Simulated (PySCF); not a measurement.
Job file and geometry (Å, from GFN2-xTB) of an NMR shielding run on `C1(CC)=C(SC)[SiH2]C=CO1`, C7H12OSSi, GIAO PBE0/pcSseg-1 NMR shielding, non-relativistic, gas phase in PySCF 2.14.0, density-fitted response routines; density fitting, a coarse starting grid and PySCF grid level 2 are the driver's defaults:

```
$ OMP_NUM_THREADS=1 python probes_run.py task.json out

{"job": {"kind": "nmr", "xc": "PBE0", "basis": "pcSseg-1"}, "charge": 0, "multiplicity": 1}
C     -1.707379    -1.133632    -2.077813
C     -1.877661    -0.885844    -0.578386
C     -0.542503    -0.749306     0.100176
C      0.154231     0.398043     0.188001
S     -0.537399     1.831792    -0.595068
C      0.087654     3.173452     0.457921
Si     1.865580     0.478255     0.951878
C      2.047066    -1.325525     1.360409
C      1.064507    -2.195143     1.128207
O     -0.138913    -1.963192     0.575657
H     -1.192101    -0.294014    -2.537942
H     -2.678861    -1.247966    -2.551918
H     -1.127711    -2.037859    -2.249365
H     -2.407409    -1.726164    -0.126310
H     -2.453542     0.028703    -0.427624
H     -0.393497     4.079741     0.103062
H      1.165029     3.259442     0.358956
H     -0.190574     2.983135     1.489075
H      2.855714     0.984543    -0.009698
H      1.902547     1.318157     2.161687
H      2.954645    -1.707395     1.797498
H      1.140167    -3.249836     1.373196
```

Task: What does the program print?

Result: 
```
coarse grid: 19376 points
cycle   1  E = -1035.9578230417  dE =  1.393e+00  |g| = 5.649e-01  |ddm| = 4.412e+00
cycle   2  E = -1035.9383046949  dE =  1.952e-02  |g| = 6.490e-01  |ddm| = 9.357e-01
cycle   3  E = -1036.0283779940  dE = -9.007e-02  |g| = 8.059e-02  |ddm| = 4.982e-01
cycle   4  E = -1036.0295015235  dE = -1.124e-03  |g| = 4.098e-02  |ddm| = 1.145e-01
cycle   5  E = -1036.0299090374  dE = -4.075e-04  |g| = 1.562e-02  |ddm| = 5.384e-02
cycle   6  E = -1036.0299598157  dE = -5.078e-05  |g| = 4.850e-03  |ddm| = 1.805e-02
cycle   7  E = -1036.0299645380  dE = -4.722e-06  |g| = 7.790e-04  |ddm| = 4.483e-03
final grid: 177800 points
cycle   8  E = -1036.1028926128  dE = -3.720e-05  |g| = 1.337e-02  |ddm| = 3.771e-02
cycle   9  E = -1036.1028541282  dE =  3.848e-05  |g| = 1.936e-02  |ddm| = 2.598e-02
cycle  10  E = -1036.1029293709  dE = -7.524e-05  |g| = 2.611e-03  |ddm| = 1.638e-02
cycle  11  E = -1036.1029309172  dE = -1.546e-06  |g| = 3.945e-04  |ddm| = 2.717e-03
cycle  12  E = -1036.1029309496  dE = -3.233e-08  |g| = 1.906e-04  |ddm| = 6.006e-04
cycle  13  E = -1036.1029309585  dE = -8.992e-09  |g| = 3.392e-05  |ddm| = 2.015e-04
cycle  14  E = -1036.1029309588  dE = -2.374e-10  |g| = 1.479e-05  |ddm| = 5.081e-05
converged SCF energy = -1036.1029309588

GIAO shielding tensors (ppm)
atom      isotropic    diamagn.    paramagn.     s11        s22        s33       span
  0 C      172.604     247.132     -74.528    158.511    173.718    185.584     27.074
  1 C      154.077     249.931     -95.855    141.142    147.512    173.576     32.434
  2 C       18.983     256.040    -237.057    -93.647     51.832     98.762    192.409
  3 C       78.163     269.382    -191.219      0.082     81.667    152.739    152.657
  4 S      510.477    1059.340    -548.863    371.928    459.894    699.610    327.682
  5 C      165.966     253.384     -87.417    153.230    160.071    184.598     31.368
  6 Si     431.336     883.251    -451.915    378.119    444.142    471.747     93.627
  7 C       93.284     263.860    -170.576     -7.939    105.908    181.883    189.823
  8 C       26.325     246.808    -220.484    -90.449     61.982    107.440    197.889
  9 O      111.206     399.554    -288.349    -21.776     70.105    285.288    307.065
 10 H       30.478      30.867      -0.389     24.795     31.962     34.679      9.884
 11 H       30.712      27.786       2.926     26.418     27.198     38.520     12.101
 12 H       30.673      29.925       0.748     26.066     29.416     36.538     10.472
 13 H       29.549      30.986      -1.437     25.131     28.284     35.232     10.101
 14 H       28.420      32.253      -3.833     24.417     29.215     31.627      7.210
 15 H       29.695      29.257       0.438     24.637     26.593     37.854     13.217
 16 H       29.231      30.925      -1.693     23.886     27.990     35.818     11.932
 17 H       29.387      31.491      -2.105     24.675     27.284     36.201     11.526
 18 H       26.685      30.251      -3.567     23.167     25.156     31.731      8.563
 19 H       26.765      30.537      -3.772     22.774     26.147     31.373      8.599
 20 H       26.777      29.024      -2.246     24.675     27.684     27.973      3.298
 21 H       24.423      28.640      -4.216     20.350     25.147     27.773      7.423
```

Task: Turn these shieldings into chemical shifts. δ = σ(ref) − σ, references computed at the same level: ¹³C (σ = 186.93 ppm) and ²⁹Si (σ = 349.16 ppm) and ¹H (σ = 31.72 ppm) vs TMS; CS2 for ³³S (σ = 503.73 ppm); ¹⁷O (σ = 336.08 ppm) vs H2O.

Result: Averaging equivalent atoms: C 2: 167.9; C 8: 160.6; C 3: 108.8; C 7: 93.6; C 1: 32.8; C 5: 21.0; C 0: 14.3; S 4: -7; Si 6: -82.2; O 9: 224.9; H 21: 7.29; H 18/19: 4.99; H 20: 4.94; H 13/14: 2.73; H 15/16/17: 2.28; H 10/11/12: 1.10 ppm. Experimental scales use liquid or dissolved standards, which lie at an offset from isolated H2O (liquid H2O: subtract about 36 ppm).

Size and cost of the density-fitted run: 244 basis functions, 49 s wall time on 1 thread of an Intel Xeon 6975P-C, shared host; peak memory 1.1 GiB.
